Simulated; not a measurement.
Reactions of C₂H₅GaO (`C[C](=O)[GaH2]`).

Gas-phase electronic energies from the program, PBE0-D4/def2-TZVP geometries. CCSD(T)/CBS adds triple-zeta CCSD(T) − MP2 to the extrapolated MP2 energy (def2 sets, frozen cores). This one scheme is used for every species. Functionals use def2-TZVPP. B3LYP here is the variant with VWN-RPA as its local correlation; programs differ in this. Elements past krypton have def2 core potentials. For Ga, Ge, Sn outer-core shells are correlated without core-valence functions, which leaves a few kJ/mol of doubt a bond. Scalar relativity is left out up to krypton. One conformer a species, not always the lowest. Close contacts that the SMILES don't draw, and that count in the energies: O···B 1.75 Å in `BC(C)=O`; Ga···O 2.21 Å in `OB[NH][GaH2]`.

| reaction | CCSD(T)/CBS(def2) (kcal/mol) |
| --- | --- |
| `C[C](=O)[GaH2]` + `BOC#N` → `N#C[O][GaH2]` + `BC(C)=O` | ? |
| `C[C](=O)[GaH2]` + `[F][GeH2][O][SiH3]` → `[F][GeH2][GaH2]` + `CC(=O)O[SiH3]` | ? |
| `C[C](=O)[GaH2]` + `CNBO` → `OB[NH][GaH2]` + `CC(C)=O` | -29.6 |
| `C[C](=O)[GaH2]` + `OC1CCCCC1` → `CC(=O)OC1CCCCC1` + `[GaH3]` | -7.2 |
| `C[C](=O)[GaH2]` + H₂S → `[SH][GaH2]` + `CC=O` | -29.2 |
| `C[C](=O)[GaH2]` + CH₃SH → `C[S][GaH2]` + `CC=O` | -28.5 |
| `C[C](=O)[GaH2]` + `BN` → `B[NH][GaH2]` + `CC=O` | -14.9 |
| `C[C](=O)[GaH2]` + `O[SiH3]` → `CC(=O)O[SiH3]` + `[GaH3]` | -9.3 |
| `C[C](=O)[GaH2]` + `F[SiH]([SiH3])[SiH3]` → `C[SiH2][SiH](F)[SiH3]` + `O=[CH][GaH2]` | 0.4 |
| `C[C](=O)[GaH2]` + `[NH2][Sn][OH]` → `C[O][Sn][NH2]` + `O=[CH][GaH2]` | ? |

Fill in the missing values. (Estimate.)

The program gave: `C[C](=O)[GaH2]` + `BOC#N` → `N#C[O][GaH2]` + `BC(C)=O`: +0.6 kcal/mol; `C[C](=O)[GaH2]` + `[F][GeH2][O][SiH3]` → `[F][GeH2][GaH2]` + `CC(=O)O[SiH3]`: -4.1 kcal/mol; `C[C](=O)[GaH2]` + `[NH2][Sn][OH]` → `C[O][Sn][NH2]` + `O=[CH][GaH2]`: +23.2 kcal/mol.

Largest T1 diagnostic: 0.017, for `BC(C)=O`.

Wall-clock times of runs on species here (3 to 24 atoms): PBE0-D4/def2-TZVPP single point (26 runs), 0.25 to 11 s each on 2 to 4 threads, plus one NVIDIA H100 GPU for 3 of the runs; PBE0-D4/def2-TZVP vibrational analysis (22 runs), 2.9 s to 2.9 min each on 2 to 4 threads. They ran on various AMD EPYC, Arm Neoverse and Intel Xeon processors (where recorded). Some hosts and some GPUs were shared with other jobs. The program was a development build.
